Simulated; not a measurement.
Consider the cleavage of the Si–Al bond: `[CH3][Al]([SiH3])[SH]` + `OC(F)(F)F` → `FC(F)(F)O[SiH3]` + `[CH3][AlH][SH]`.

Computed with an electronic-structure code on PBE0-D4/def2-TZVP structures; ΔE is electronic, products minus reactants. CCSD(T)/CBS is the MP2 limit (def2-TZVPP, def2-QZVPP) plus CCSD(T) − MP2 in def2-TZVPP, frozen cores. This one scheme is used for every species. Functionals use def2-TZVPP. B3LYP here is the variant with VWN-RPA as its local correlation; programs differ in this. One conformer a species, not always the lowest.

```tsv
level	ΔE (kJ/mol)	difference from CCSD(T)/CBS
BLYP-D4	-73.0	2.5
B3LYP-D4	-76.5	-1.0
BHLYP-D4	-84.8	-9.3
ωB97X-V	-76.6	-1.1
r2SCAN	-69.9	5.6
r2SCANh	-70.6	4.9
BHLYP	-87.1	-11.6
HF/def2-TZVPP	-98.6	-23.1
CCSD(T)/def2-TZVPP	-73.6	1.9
SCS-MP2/def2-QZVPP	-88.2	-12.7
CCSD(T)/CBS	-75.5	0
```

Largest T1 diagnostic among the species: 0.012.

From BLYP to BHLYP (50 % exact exchange), in def2-TZVPP and without D4, ΔE moves by −14.9 kJ/mol. At CCSD(T), def2-SVP lies +8.9 kJ/mol from the extrapolated value and def2-TZVPP +1.9 kJ/mol.

CCSD(T)/CBS has its own doubt, a few kJ/mol and more with outer-core shells, so smaller differences from it don't rank the levels.

Wall-clock times of runs on species here (6 to 11 atoms): BLYP-D4/def2-TZVPP single point (4 runs), 1.9 s to 2.4 min each; PBE0-D4/def2-TZVP vibrational analysis (4 runs), 60 s to 2.5 min each. They ran on 2 to 4 threads of Arm Neoverse V1 (where recorded). Some hosts were shared, and the program was a development build.
